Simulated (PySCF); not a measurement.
Intended: H4As2BF (SMILES FB([AsH2])[AsH2]), singlet, at a GFN2-xTB geometry, CASSCF(10,9)/STO-3G in PySCF.

The PySCF input:
```python
from pyscf import gto, scf, mcscf
import numpy

mol = gto.Mole()
mol.atom = '''
    B     0.583766   -0.238943   -0.098238
    As   -0.678774   -1.319623    1.051637
    H    -0.500537   -2.569444    0.235034
    H    -1.876084   -0.926716    0.222934
    As    0.150941    1.535672   -0.962812
    H     1.356191    2.219213   -0.379025
    H    -0.689913    1.977013    0.208878
    F     1.801113   -0.737220   -0.303096
'''
mol.basis = 'sto-3g'
mol.charge = 0
mol.spin = 0
mol.verbose = 4
mol.build()

mf = scf.RHF(mol)
mf.kernel()
mc = mcscf.CASSCF(mf, 10, 9)
mc.fix_spin_(ss=0.0)
mc.kernel()
occ = numpy.linalg.eigvalsh(mc.fcisolver.make_rdm1(mc.ci, mc.ncas, mc.nelecas))[::-1]
ss = mc.fcisolver.spin_square(mc.ci, mc.ncas, mc.nelecas)[0]
print('natural occupations', occ.round(4), ' <S^2>', round(ss, 4))
```

It wrote (shortened):

```
******** <class 'pyscf.scf.hf.RHF'> ********
method = RHF
initial guess = minao
damping factor = 0
level_shift factor = 0
DIIS = <class 'pyscf.scf.diis.CDIIS'>
diis_start_cycle = 1
diis_space = 8
diis_damp = 0
SCF conv_tol = 1e-09
SCF conv_tol_grad = None
SCF max_cycles = 50
direct_scf = True
direct_scf_tol = 1e-13
Set gradient conv threshold to 3.16228e-05
Initial guess from minao.
init E= -4537.36097079774
  HOMO = -0.551119122562216  LUMO = -0.148540149126193  gap/eV = 10.95473
cycle= 1 E= -4543.20867227833  delta_E= -5.85  |g|= 0.621  |ddm|= 3.27
  HOMO = -0.218664923845514  LUMO = 0.195727672417661  gap/eV = 11.27620
cycle= 2 E= -4543.36536522527  delta_E= -0.157  |g|= 0.152  |ddm|= 1.18
  HOMO = -0.243936109228428  LUMO = 0.269752480682621  gap/eV = 13.97818
cycle= 3 E= -4543.37441195888  delta_E= -0.00905  |g|= 0.037  |ddm|= 0.29
  HOMO = -0.25834466177118  LUMO = 0.253559279951609  gap/eV = 13.92962
cycle= 4 E= -4543.37509550406  delta_E= -0.000684  |g|= 0.00794  |ddm|= 0.0694
  HOMO = -0.258420690652367  LUMO = 0.254519534670762  gap/eV = 13.95781
cycle= 5 E= -4543.3751502103  delta_E= -5.47e-05  |g|= 0.00119  |ddm|= 0.0275
  HOMO = -0.258306745671248  LUMO = 0.255442523037724  gap/eV = 13.97983
cycle= 6 E= -4543.37515153597  delta_E= -1.33e-06  |g|= 0.000337  |ddm|= 0.00349
  HOMO = -0.258331886737915  LUMO = 0.25540615408185  gap/eV = 13.97952
cycle= 7 E= -4543.37515165788  delta_E= -1.22e-07  |g|= 7.71e-05  |ddm|= 0.00116
  HOMO = -0.258333459072418  LUMO = 0.255410685678662  gap/eV = 13.97969
cycle= 8 E= -4543.37515166611  delta_E= -8.22e-09  |g|= 2.01e-05  |ddm|= 0.000303
  HOMO = -0.258331071990098  LUMO = 0.255409687315013  gap/eV = 13.97960
cycle= 9 E= -4543.3751516668  delta_E= -6.91e-10  |g|= 4.42e-06  |ddm|= 9.49e-05
  HOMO = -0.258331307445809  LUMO = 0.255409372880581  gap/eV = 13.97960
Extra cycle  E= -4543.37515166683  delta_E= -2.73e-11  |g|= 2.29e-06  |ddm|= 1.08e-05
converged SCF energy = -4543.37515166683
Traceback (most recent call last):
  File "input.py", line 25, in <module>
  File "site-packages/pyscf/mcscf/mc1step.py", line 870, in kernel
  File "site-packages/pyscf/mcscf/casci.py", line 875, in check_sanity
  File "site-packages/pyscf/mcscf/casci.py", line 825, in ncore
AssertionError
```

Task: Find the mistake and give the fix.

Result: The numbers of orbitals and electrons are swapped; PySCF takes orbitals first. The run stops with an error: `AssertionError`. Mend: CASSCF(mf, 9, 10).
```diff
 mf.kernel()
-mc = mcscf.CASSCF(mf, 10, 9)
+mc = mcscf.CASSCF(mf, 9, 10)
 mc.fix_spin_(ss=0.0)
```
The mended run converges to -4543.43909 Eh.
